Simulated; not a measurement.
Results of a calculation; reference values are marked as such.
Tm IV, configuration [Xe] 4f12 (the NIST ground configuration).

Level of theory: scalar-relativistic Kohn-Sham, exchange-only B88, spin-polarised, spherical densities, point nucleus; open shells are filled with parallel spins first (spin-orbit coupling, left out, can overturn this in heavy ions) (a radial shooting solver on a logarithmic mesh with Libxc functionals).

Energy parts (eV):
part                  energy
total             -369071.83
kinetic            401329.51
electron-nucleus  -905194.74
Hartree            142450.16
exchange            -7656.76

Orbitals (lengths in bohr, moments of r in powers of bohr):
\begin{tabular}{lrrr}
orbital & occ. & eigenvalue (eV) & <r> \\ \hline
1s up & 1 & -59330.26 & 0.02001 \\
1s down & 1 & -59330.26 & 0.02001 \\
2s up & 1 & -10036.74 & 0.08487 \\
2s down & 1 & -10036.72 & 0.08487 \\
2p up & 3 & -8865.122 & 0.07541 \\
2p down & 3 & -8865.104 & 0.07541 \\
3s up & 1 & -2281.424 & 0.2210 \\
3s down & 1 & -2280.471 & 0.2209 \\
3p up & 3 & -1926.749 & 0.2203 \\
3p down & 3 & -1925.796 & 0.2203 \\
3d up & 5 & -1488.902 & 0.1999 \\
3d down & 5 & -1488.175 & 0.1998 \\
4s up & 1 & -476.1471 & 0.4974 \\
4s down & 1 & -474.1366 & 0.4975 \\
4p up & 3 & -359.4922 & 0.5278 \\
4p down & 3 & -357.5167 & 0.5279 \\
4d up & 5 & -204.6447 & 0.5700 \\
4d down & 5 & -202.7085 & 0.5703 \\
5s up & 1 & -82.9928 & 1.205 \\
5s down & 1 & -82.0615 & 1.211 \\
5p up & 3 & -55.2925 & 1.411 \\
5p down & 3 & -54.6235 & 1.419 \\
4f up & 7 & -35.1732 & 0.7459 \\
4f down & 5 & -33.4372 & 0.7559 \\
\end{tabular}

The highest occupied level is 4f down at -33.437 eV. Summed over all electrons, <r^2> = 32.94 bohr^2, which gives a Langevin (diamagnetic) susceptibility term of -26.1 x 10^-6 cm^3/mol. The density falls to 0.001 e/bohr^3 at r = 3.12 bohr.

Cost: the calculation behind this took 0.29 s on one thread (processor not recorded).
